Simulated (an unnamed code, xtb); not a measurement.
**Ranking isomers of C4H10SSi**

10 gas-phase structures of C4H10SSi, from a drawn sample of its isomers (lower ones may exist). Each was relaxed with GFN2-xTB; where two conformers were screened, the lower at r2SCAN-D4/def2-SVP is listed:

A. `C[Si]1(C)CCS1`, a singlet
B. `[SiH3]SC1CCC1`, a singlet
C. `CS[SiH]1CCC1`, a singlet
D. `[SiH3]C[C@@H]1CCS1`, a singlet
E. `[SiH3]SCC1CC1`, a singlet
F. `C[C@@H]1C[SiH2]CS1`, a singlet
G. `C=CCCS[SiH3]`, a singlet
H. `S[SiH]1CCCC1`, a singlet
I. `C/C=C(\C)S[SiH3]`, a singlet
J. `S[C@@H]1CC[SiH2]C1`, a singlet

Question: Which do you expect lowest at r2SCAN-D4/def2-SVP, and how would the others follow?

Answer: Calculated order at r2SCAN-D4/def2-SVP: H (0.000), A (0.087), F (1.003), C (1.007), J (1.092), I (1.434), B (1.669), G (1.694), E (1.709), D (2.039) eV. Less than 1 kcal/mol parts F and C; B and G; G and E, so the order within those pairs means little.

Energies above the lowest of each column, in eV; the last columns are at PBE-D3(BJ)/def2-SVP geometries and were run for some of them only (a dash: not run or not comparable):

```csv
structure,GFN2-xTB,HF/STO-3G,r2SCAN-D4/def2-SVP,PBE-D3(BJ)/def2-SVP,CCSD(T)/def2-SVP + ΔMP2/def2-TZVPP
H,0.000,0.000,0.000,0.000,0.023
A,0.800,0.153,0.087,0.063,0.000
F,0.800,0.668,1.003,0.965,0.975
C,0.939,1.025,1.007,–,–
J,0.770,0.921,1.092,–,–
I,0.486,2.364,1.434,–,–
B,0.230,1.613,1.669,–,–
G,0.798,2.641,1.694,–,–
E,0.519,2.382,1.709,–,–
D,1.051,1.742,2.039,–,–
```

CCSD(T)/def2-SVP + ΔMP2/def2-TZVPP has A and H within 1 kcal/mol of each other at the bottom, and every level picks one of them. CCSD(T)/def2-SVP + ΔMP2/def2-TZVPP orders those it was run on as A (0.000), H (0.023), F (0.975) eV. Less than 1 kcal/mol parts A and H, so the order within that pair means little. Flexible structures stand in one conformer each, not always the lowest. Frequencies (GFN2-xTB) were run for A, F, H alone. The ΔMP2 step shifts differences by up to 0.220 eV, which makes them less sure. ΔMP2 is the change of the MP2 energy from the smaller to the larger basis.

Over these structures GFN2-xTB departs from r2SCAN-D4/def2-SVP by 0.558 eV on average once a common shift is removed. The r2SCAN-D4/def2-SVP energy: about 1.9 s on a shared host. (unnamed code, xtb 6.7.1.)

Hardware used for the timed runs behind this: 4 threads of Arm Neoverse V2. The machines were shared with other jobs. The unnamed code was a development build.
